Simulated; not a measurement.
Values are calculated unless marked as measured or tabulated.
Species: Ca9+. Configuration: [He] 2s2 2p5 3s1 3d1 (not the ground configuration). Code: a radial shooting solver on a logarithmic mesh with Libxc functionals. Model: scalar-relativistic Kohn-Sham, Wu-Cohen GGA, spin-polarised, spherical densities, finite nucleus; open shells are filled with parallel spins first; Fermi nuclear charge, rms radius 3.4776 fm.

Local quantities along the radius. ELF = 1/(1 + alpha^2) is the electron localisation function; alpha = (tau - tau_W)/tau_unif compares the Pauli kinetic energy density with that of the uniform gas (summed over spins). tau is taken from the large components.

```
   r/bohr * ELF (the largest magnitude, 1, reaches the edge; | marks zero)
 0.002501 |                                                      *
 0.003129 |                                                      *
 0.003914 |                                                      *
 0.004936 |                                                      *
 0.006176 |                                                      *
 0.007726 |                                                      *
 0.009666 |                                                      *
  0.01219 |                                                      *
  0.01525 |                                                      *
  0.01908 |                                                      *
  0.02387 |                                                      *
  0.02986 |                                                      *
  0.03766 |                                                      *
  0.04712 |                                                     *
  0.05895 |                                                   *
  0.07375 |                                            *
    0.093 |                          *
   0.1164 |             *
   0.1456 |             *
   0.1821 |                         *
   0.2278 |                                        *
   0.2873 |                                             *
   0.3595 |                                            *
   0.4497 |                                 *
   0.5626 |            *
   0.7096 |          *
   0.8877 |                      *
    1.111 |                          *
    1.389 |              *
    1.738 |  *
    2.192 *
    2.743 *
```

On this mesh the ELF has minima near r = 0.13, 0.63 bohr, which separate the shells, and maxima near 0.32 (0.85), 0.99 (0.49).

Time and hardware: the run behind this took 0.14 s on one thread (processor not recorded).
